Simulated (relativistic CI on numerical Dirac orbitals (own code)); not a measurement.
# One change at a time: Fr48+

Base calculation: Dirac-Coulomb-Breit CI, KLI orbitals optimised for each configuration, model QED (radiative potential, 1s self-energy scaled to tabulated hydrogen-like ionisation energies), unscaled Slater integrals.

CI space (outside the closed core [Ar] 3d10): 4s²4p⁶4d³, 4s²4p⁶4d²4f, 4s²4p⁵4d⁴, 4s²4p⁵4d³4f, 4s4p⁶4d⁴, 4s4p⁶4d³4f, 4s²4p⁶4d²5s, 4s²4p⁶4d4f5s, 4s²4p⁶4d²5p, 4s²4p⁶4d²5d, 4s²4p⁵4d³5s, 4p⁶4d⁴4f, 4s²4p⁶4d²5f, 4s²4p⁵4d³5p, 4s4p⁶4d²4f5s, 4s²4p⁶4d²5g, 4s²4p⁶4d5s5p, 4s4p⁶4d³5s, 4s²4p⁶4d²6s, 4s²4p⁶4d²6p, 4s²4p⁶4d²6f, 4s²4p⁶4d²7p, 4s²4p⁶4d4f², 4s²4p⁶4f³, 4s²4p⁵4d4f³, 4s4p⁶4d4f³, 4s²4p⁶4f²5s, 4s²4p⁶4d5s², 4s²4p⁶4f5s², 4s²4p⁵4d4f5s², 4s4p⁶4d4f5s², 4s²4p⁶4d5p², 4s²4p⁶4f5p², 4s²4p⁵4d4f5p², 4s4p⁶4d4f5p², 4s²4p⁶5s5p². Double excitations out of closed p, d and f shells are left out; levels of such configurations are missing from the list, as are those of other unlisted configurations, and high levels can miss mixing partners. These lack a partner that the ground configuration has and come out too high: 4s²4p⁶4d²5p, 4s²4p⁶4d²5d, 4s²4p⁵4d³5s, 4s²4p⁶4d²5f, 4s²4p⁵4d³5p.

Variants: (1) P86 correlation estimate; (2) one mean potential for all configurations; (3) only the first 3 configurations. Shifts of the energy above 4s²4p⁶4d³ ⁴F3/2, in cm⁻¹, for the lowest level and the first level of each name with at least 55 % of one term (blank where a level changes its place among those of its configuration and J or its character, or is not in the variant):

```json
{"Level": "4s²4p⁶4d³ ⁴F3/2", "Base": "0", "Δ(1)": "0", "Δ(2)": "0", "Δ(3)": "0"}
{"Level": "4s²4p⁶4d³ ⁴F5/2", "Base": "316356", "Δ(1)": "+8", "Δ(2)": "-1", "Δ(3)": "+203"}
{"Level": "4s²4p⁶4d³ ⁴P1/2", "Base": "362871", "Δ(1)": "+5", "Δ(2)": "+1", "Δ(3)": "+2063"}
{"Level": "4s²4p⁶4d³ ⁴F7/2", "Base": "670550", "Δ(1)": "+12", "Δ(2)": "-1", "Δ(3)": "+546"}
{"Level": "4s²4p⁶4d³ ²P1/2", "Base": "722888", "Δ(1)": "+3", "Δ(2)": "+1", "Δ(3)": "+1467"}
{"Level": "4s²4p⁶4d³ ²H11/2", "Base": "730787", "Δ(1)": "+22", "Δ(2)": "-4", "Δ(3)": "+2532"}
{"Level": "4s²4p⁶4d³ ²F7/2", "Base": "765903", "Δ(1)": "+12", "Δ(2)": "0", "Δ(3)": "+4191"}
{"Level": "4s²4p⁶4d³ ²D3/2", "Base": "852750", "Δ(1)": "-20", "Δ(2)": "+9", "Δ(3)": "+587"}
```

At this charge energies of transitions that change n are usually good to better than 1 %, and those within a shell (Δn = 0) to a few per cent.

Ionisation energy from the two ground configurations alone: base 2631.63 eV; P86 correlation estimate 2633.72 eV. The NIST ASD value (theoretical) is 2631 eV.

LS names give the leading component of a level, which can be under half, so a name can repeat, a term be missing and a line seem to break the LS rules.

Cost: 4 timed runs behind this took 0.35 to 14 s of wall time each, on one thread of Arm Neoverse V1. The hosts were shared with other jobs, which can slow a run.
